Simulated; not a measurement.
Input (RI-MP2/def2-QZVPPD): A basis named .json is the Basis Set Exchange file of that set.

Input:
```yaml
crystal:
  periodic: [false, false, false]
  atoms:
    - {symbol: Mg, position_ang: [-0.00000000, -0.00000000, -0.73115577]}
    - {symbol: F, position_ang: [0.00000000, 0.00000000, 0.97487436]}
basis:
  gaussian:
    orbitals: def2-QZVPPD.json
    fitting: {mean_field: def2-universal-jkfit, correlation: def2-QZVPPD-RIFIT.json}
total_charge: 2
magnetization: {spin_polarized: true, initial_magnetization: 1}
correlation: {method: mp2, electrons: outside_noble_gas}
```

Output:

```
WARN dft: RAYON_NUM_THREADS=1 ignored (pool sized by the plan → 1); use --threads N
Functional definition: HF
integrals: 0.04 GiB planned
189 factors; integrals over basis functions are off by at most 1.6e0 eV
311 factors; integrals over basis functions are off by at most 9.5e-1 eV
mean field: 0.19 GiB planned
mean field evaluation 1: about -8108.4054 eV, gradient 5.7e1 eV
mean field evaluation 2: about -8114.6901 eV, gradient 2.4e1 eV
mean field evaluation 4: about -8115.8377 eV, gradient 1.8e-1 eV
mean field evaluation 8: about -8115.8267 eV, gradient 1.6e0 eV
mean field evaluation 16: about -8115.1008 eV, gradient 1.4e0 eV
mean field evaluation 32: about -8115.0175 eV, gradient 2.8e0 eV
mean field -8115.83785234 eV, -298.2515399610 hartree, gradient 2.9e-6 eV, S^2 0.753895; 8 other end points of the search recorded, 0 dependent functions left out
6 core orbitals not correlated
reference -8115.83785234 eV, -298.2515399610 hartree; 4, 3 occupied and 119, 120 virtual orbitals, 311 factors
second order -5.94772712 eV of doubles, -0.00000000 eV of singles
Total energy: -8121.78557946 eV, -298.4701149012 hartree
```
